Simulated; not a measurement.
Reaction (redistribution): `[CH3][Al]([NH2])[AlH2]` + `CC[SiH](F)Br` → `[CH3][Al]([NH2])[Br]` + `CC[SiH](F)[AlH2]`

Program: an electronic-structure code. Geometries: PBE0-D4/def2-TZVP. ΔE: electronic, gas phase. CCSD(T)/CBS is the MP2 limit (def2-TZVPP, def2-QZVPP) plus CCSD(T) − MP2 in def2-TZVPP, frozen cores. Functionals use def2-TZVPP. For Br outer-core shells are correlated without core-valence functions, which leaves a few kJ/mol of doubt a bond. Scalar relativity is left out up to krypton. Each species was taken in one conformer, which may not be the lowest.

Question: Is it downhill or uphill in electronic energy at CCSD(T)/CBS, and by how much? (Best estimate.)

Answer: The calculation gave: Downhill: ΔE = -0.54 eV.

Question: What do these levels give: PBE0-D4, ωB97X-V, ωB97M-V, B2PLYP, PBE, HF/def2-TZVPP, MP2/def2-TZVPP, SCS-MP2/def2-TZVPP, HF/def2-QZVPP, MP2/def2-QZVPP, SCS-MP2/def2-QZVPP, HF/CBS(def2)? (Estimate.)

Answer: Computed: PBE0-D4 -0.54, ωB97X-V -0.56, ωB97M-V -0.59, B2PLYP -0.57, PBE -0.51, HF/def2-TZVPP -0.61, MP2/def2-TZVPP -0.56, SCS-MP2/def2-TZVPP -0.56, HF/def2-QZVPP -0.61, MP2/def2-QZVPP -0.56, SCS-MP2/def2-QZVPP -0.56, HF/CBS(def2) -0.61 eV.

Largest T1 diagnostic among the species: 0.011.

In def2-TZVPP, CCSD(T) changes the Hartree–Fock value by +0.08 eV (the triples alone add +0.01 eV) and MP2 changes it by +0.06 eV.

Wall-clock times of runs on species here (9 to 13 atoms): PBE0-D4/def2-TZVPP single point (4 runs), 1.4 to 6.5 s each; PBE0-D4/def2-TZVP vibrational analysis (2 runs), 62 s to 2.6 min each. They ran on 2 to 4 threads of AMD EPYC 7R13 or Arm Neoverse V2 (where recorded). Some hosts were shared with other jobs. The program was a development build.
